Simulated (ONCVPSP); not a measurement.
**Debugging a pseudopotential input (Po (Z = 84), ONCVPSP 4.0.1)**

Command:

```bash
oncvpsp.x < Po.dat > Po.out
```

Input:

```
# ATOM AND REFERENCE CONFIGURATION
# atsym  z   nc   nv     iexc    psfile
  Po 84.00   10    5        4      upf
#
#   n    l    f
    1    0    2.00
    2    0    2.00
    2    1    6.00
    3    0    2.00
    3    1    6.00
    3    2   10.00
    4    0    2.00
    4    1    6.00
    4    2   10.00
    4    3   14.00
    5    0    2.00
    5    1    6.00
    5    2   10.00
    6    0    2.00
    6    1    4.00
#
# PSEUDOPOTENTIAL AND OPTIMIZATION
# lmax
    2
#
#   l,   rc,      ep,       ncon, nbas, qcut
    0    1.30    0.00    4    9   11.70
    1    1.50    0.00    4    7    9.10
    2    1.75    0.00    5   10   10.50
#
# LOCAL POTENTIAL
# lloc, lpopt,  rc(5),   dvloc0
    4    4    1.15    0.00
#
# VANDERBILT-KLEINMAN-BYLANDER PROJECTORs
# l, nproj, debl
    0    3    0.80
    1    2    1.30
    2    2    3.90
#
# MODEL CORE CHARGE
# icmod, fcfact, rcfact
    4    0.75    0.00
#
# LOG DERIVATIVE ANALYSIS
# epsh1, epsh2, depsh
   -8.00    5.00    0.04
#
# OUTPUT GRID
# rlmax, drl
    6.00    0.50
#
# TEST CONFIGURATIONS
# ncnf
    4
# nvcnf
#   n    l    f
    5
    5    0    2.00
    5    1    6.00
    5    2   10.00
    6    0    2.00
    6    1    3.00
#
    5
    5    0    2.00
    5    1    6.00
    5    2   10.00
    6    0    2.00
    6    1    2.00
#
    5
    5    0    2.00
    5    1    6.00
    5    2   10.00
    6    0    2.00
    6    1    1.00
#
    5
    5    0    2.00
    5    1    6.00
    5    2    9.00
    6    0    2.00
    6    1    4.00
#
```

This is an input that runs to its end, with one change: drl set to 0.5 bohr.

Question: How does the run end?

Answer: The program runs through. Ghost flags: GHOST(+) s at 1046.9 eV; the largest excitation error among the 4 tests with output is 26.9 meV, as for the unchanged input.

```
   1   0  2.0000-3428.93129296
   2   0  2.0000 -619.32101119
   2   1  6.0000 -528.19013240
   3   0  2.0000 -150.73855292
   3   1  6.0000 -124.80379037
   3   2 10.0000  -99.20951311
   4   0  2.0000  -35.48871063
   4   1  6.0000  -26.99557124
   4   2 10.0000  -17.42708648
   4   3 14.0000   -6.92312648
   5   0  2.0000   -6.85725045   -6.85624829    1.00D-03
   5   1  6.0000   -4.42766517   -4.42806368   -3.99D-04
   5   2  9.0000   -1.71071132   -1.71090291   -1.92D-04
   6   0  2.0000   -0.99898087   -0.99880204    1.79D-04
   6   1  4.0000   -0.52547387   -0.52542721    4.67D-05

    Total energies and differences
      AE_ref= -2.21927148D+04  AE_tst= -2.21912549D+04  dif=  1.46D+00
      PS_ref= -2.40227763D+02  PS_tst= -2.38767213D+02  dif=  1.46D+00
      PSP excitation error= -7.17D-04
```

Of two timed runs behind this, the shorter took 18 s of wall time and the longer 19 s, on one thread (processor not recorded).
